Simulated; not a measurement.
All-electron atom: Rn2+ in [Hg] 6p4.

Calculated with a radial shooting solver on a logarithmic mesh with Libxc functionals: Dirac Kohn-Sham, BLYP, spin-unpolarised, spherical densities, finite nucleus; open shells fill j = l - 1/2 first; Fermi nuclear charge, rms radius 5.6915 fm.

Energy parts (hartree):
part                       energy
total                 -23612.0674
kinetic                27971.6318
electron-nucleus      -60093.0214
Hartree                 8934.1408
exchange-correlation    -424.8186

Orbitals (lengths in bohr, moments of r in powers of bohr; r(max) is where P^2 peaks):
1s1/2: occ. 2; eigenvalue (hartree) -3615.512; <r> 0.01505; <r^4> 2.787e-07; <1/r> 109.2; r(max) 0.009126; small-component weight 1.09e-01
2s1/2: occ. 2; eigenvalue (hartree) -658.3715; <r> 0.06253; <r^4> 0.00003908; <1/r> 27.24; r(max) 0.05366; small-component weight 2.53e-02
2p1/2: occ. 2; eigenvalue (hartree) -633.8529; <r> 0.05102; <r^4> 0.00002274; <1/r> 27.21; r(max) 0.03889; small-component weight 2.55e-02
2p3/2: occ. 4; eigenvalue (hartree) -532.7495; <r> 0.06045; <r^4> 0.00003890; <1/r> 21.08; r(max) 0.04707; small-component weight 2.21e-02
3s1/2: occ. 2; eigenvalue (hartree) -161.9627; <r> 0.1626; <r^4> 0.001400; <1/r> 9.968; r(max) 0.1511; small-component weight 8.60e-03
3p1/2: occ. 2; eigenvalue (hartree) -150.7518; <r> 0.1532; <r^4> 0.001201; <1/r> 9.883; r(max) 0.1403; small-component weight 8.56e-03
3p3/2: occ. 4; eigenvalue (hartree) -127.8863; <r> 0.1703; <r^4> 0.001779; <1/r> 8.274; r(max) 0.1568; small-component weight 7.57e-03
3d3/2: occ. 4; eigenvalue (hartree) -109.5434; <r> 0.1475; <r^4> 0.001149; <1/r> 8.176; r(max) 0.1212; small-component weight 7.46e-03
3d5/2: occ. 6; eigenvalue (hartree) -104.7553; <r> 0.1526; <r^4> 0.001290; <1/r> 7.830; r(max) 0.1257; small-component weight 7.20e-03
4s1/2: occ. 2; eigenvalue (hartree) -39.12671; <r> 0.3566; <r^4> 0.02969; <1/r> 4.253; r(max) 0.3380; small-component weight 3.03e-03
4p1/2: occ. 2; eigenvalue (hartree) -34.16998; <r> 0.3563; <r^4> 0.03081; <1/r> 4.145; r(max) 0.3347; small-component weight 2.93e-03
4p3/2: occ. 4; eigenvalue (hartree) -28.42140; <r> 0.3916; <r^4> 0.04454; <1/r> 3.590; r(max) 0.3674; small-component weight 2.55e-03
4d3/2: occ. 4; eigenvalue (hartree) -20.36456; <r> 0.3924; <r^4> 0.04929; <1/r> 3.400; r(max) 0.3569; small-component weight 2.34e-03
4d5/2: occ. 6; eigenvalue (hartree) -19.29354; <r> 0.4034; <r^4> 0.05482; <1/r> 3.279; r(max) 0.3666; small-component weight 2.25e-03
4f5/2: occ. 6; eigenvalue (hartree) -8.77545; <r> 0.4044; <r^4> 0.07013; <1/r> 2.975; r(max) 0.3185; small-component weight 1.90e-03
4f7/2: occ. 8; eigenvalue (hartree) -8.51663; <r> 0.4102; <r^4> 0.07408; <1/r> 2.929; r(max) 0.3229; small-component weight 1.86e-03
5s1/2: occ. 2; eigenvalue (hartree) -8.07398; <r> 0.7695; <r^4> 0.6235; <1/r> 1.822; r(max) 0.7207; small-component weight 8.84e-04
5p1/2: occ. 2; eigenvalue (hartree) -6.27439; <r> 0.8111; <r^4> 0.7953; <1/r> 1.706; r(max) 0.7487; small-component weight 7.95e-04
5p3/2: occ. 4; eigenvalue (hartree) -5.07007; <r> 0.8953; <r^4> 1.184; <1/r> 1.502; r(max) 0.8226; small-component weight 6.70e-04
5d3/2: occ. 4; eigenvalue (hartree) -2.48535; <r> 1.055; <r^4> 2.565; <1/r> 1.251; r(max) 0.9204; small-component weight 4.83e-04
5d5/2: occ. 6; eigenvalue (hartree) -2.32213; <r> 1.090; <r^4> 2.927; <1/r> 1.206; r(max) 0.9474; small-component weight 4.56e-04
6s1/2: occ. 2; eigenvalue (hartree) -1.46280; <r> 1.814; <r^4> 19.77; <1/r> 0.7198; r(max) 1.632; small-component weight 1.80e-04
6p1/2: occ. 2; eigenvalue (hartree) -1.01726; <r> 2.087; <r^4> 36.18; <1/r> 0.6184; r(max) 1.834; small-component weight 1.34e-04
6p3/2: occ. 2; eigenvalue (hartree) -0.85792; <r> 2.337; <r^4> 56.69; <1/r> 0.5442; r(max) 2.051; small-component weight 1.07e-04

The highest occupied level is 6p3/2 at -23.345 eV. The density falls to 0.001 e/bohr^3 at r = 4.00 bohr. The electron density at the nucleus is 3.761e+06 e/bohr^3. Summed over all electrons, <r^2> = 55.54 bohr^2, which gives a Langevin (diamagnetic) susceptibility term of -44 x 10^-6 cm^3/mol.

Time and hardware: the calculation behind this took 0.22 s (wall time) on one thread (processor not recorded).
